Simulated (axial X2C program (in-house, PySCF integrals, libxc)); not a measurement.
**Density and ELF of HAt⁻**

Calculated with an in-house relativistic program for diatomic molecules. Two-component (2c) means X2C with spin–orbit coupling and atomic mean-field two-electron Coulomb and Gaunt terms. Basis: At dyall-av3z [13s15p11d6f], H dyall-av3z [7s3p2d] (cores contracted in-house); Gaussian nuclei, density fitting, unrestricted open shells. Masses: At 209.987 u, H 1.008 u.

PBE0, 2c, state Ω = 1/2 (⟨Sz⟩ = 0.47, ⟨Lz⟩ = 0.03 at PBE0); At at z = 0, H at z = 2.321 Å.

The maps cover the half plane through the axis: z from -2.4 to 4.2 Å along the bond, ρ from 0.15 to 2.25 Å away from it.

log10 of the density in e/bohr³:

```
 ρ\z  -2.4  -1.8  -1.2  -0.6   0.0   0.6   1.2   1.8   2.4   3.0   3.6   4.2
0.15  -2.7  -2.0  -1.2   0.0   2.0   0.0  -1.2  -1.2  -0.8  -1.6  -2.3  -3.0
0.45  -2.7  -2.1  -1.3  -0.4   0.5  -0.4  -1.3  -1.4  -1.2  -1.7  -2.4  -3.0
0.75  -2.8  -2.2  -1.5  -0.9  -0.4  -0.9  -1.5  -1.7  -1.6  -2.0  -2.6  -3.2
1.05  -2.9  -2.3  -1.7  -1.2  -1.0  -1.2  -1.7  -2.0  -2.1  -2.3  -2.8  -3.3
1.35  -3.1  -2.5  -2.0  -1.6  -1.4  -1.6  -2.0  -2.4  -2.5  -2.7  -3.0  -3.5
1.65  -3.2  -2.7  -2.3  -1.9  -1.8  -1.9  -2.3  -2.7  -2.8  -3.0  -3.3  -3.7
1.95  -3.4  -3.0  -2.6  -2.3  -2.2  -2.3  -2.6  -3.0  -3.2  -3.3  -3.6  -3.9
2.25  -3.6  -3.2  -2.9  -2.6  -2.5  -2.7  -3.0  -3.3  -3.5  -3.6  -3.8  -4.1
```

Electron localisation function (collinear form, no current term, damped to 0 at low density):

```
 ρ\z  -2.4  -1.8  -1.2  -0.6   0.0   0.6   1.2   1.8   2.4   3.0   3.6   4.2
0.15  0.47  0.62  0.59  0.55  0.51  0.55  0.48  0.91  1.00  1.00  0.99  0.87
0.45  0.45  0.61  0.63  0.39  0.63  0.39  0.50  0.81  1.00  1.00  0.99  0.83
0.75  0.40  0.58  0.67  0.42  0.38  0.42  0.51  0.57  0.99  1.00  0.98  0.71
1.05  0.34  0.53  0.67  0.64  0.53  0.63  0.47  0.31  0.94  0.98  0.94  0.48
1.35  0.26  0.46  0.62  0.72  0.73  0.71  0.40  0.15  0.70  0.92  0.79  0.21
1.65  0.17  0.36  0.54  0.67  0.72  0.65  0.32  0.08  0.29  0.63  0.41  0.06
1.95  0.09  0.24  0.42  0.57  0.62  0.54  0.23  0.04  0.08  0.20  0.10  0.01
2.25  0.04  0.13  0.27  0.41  0.47  0.39  0.14  0.02  0.02  0.03  0.02  0.00
```

Axial spin density in 10⁻³ e/bohr³:

```
 ρ\z  -2.4  -1.8  -1.2  -0.6   0.0   0.6   1.2   1.8   2.4   3.0  3.6  4.2
0.15   1.2   3.8   8.4  -1.4   3.7   3.6  -0.1  12.5  96.4  18.4  3.5  0.8
0.45   1.1   3.3   6.9  -0.1   0.0   8.4  -0.2   6.4  32.8  12.3  2.8  0.7
0.75   0.9   2.4   4.7   1.3   0.3   6.6  -0.3   2.1  11.0   6.4  1.9  0.6
1.05   0.7   1.6   2.7   0.8   0.0   2.6  -0.4   0.4   3.7   3.0  1.2  0.4
1.35   0.4   1.0   1.4   0.3  -0.2   0.6  -0.3   0.0   1.3   1.3  0.7  0.3
1.65   0.3   0.5   0.7   0.1  -0.2   0.0  -0.2  -0.1   0.5   0.6  0.4  0.2
1.95   0.2   0.3   0.3   0.0  -0.1  -0.1  -0.1  -0.1   0.2   0.2  0.2  0.1
2.25   0.1   0.2   0.1   0.0  -0.1  -0.1  -0.1   0.0   0.1   0.1  0.1  0.1
```

Occupations by symmetry block were frozen at the best pattern of an incomplete PBE0 search. Density functionals use the spin component along the axis (collinear). The highest occupied level of some functionals is positive through self-interaction error; at Hartree–Fock it is bound.

Time and hardware: the run behind this (2 atoms in its input) took 13 s of wall time on one thread of Arm Neoverse N1. The host was shared, so the time is rough.
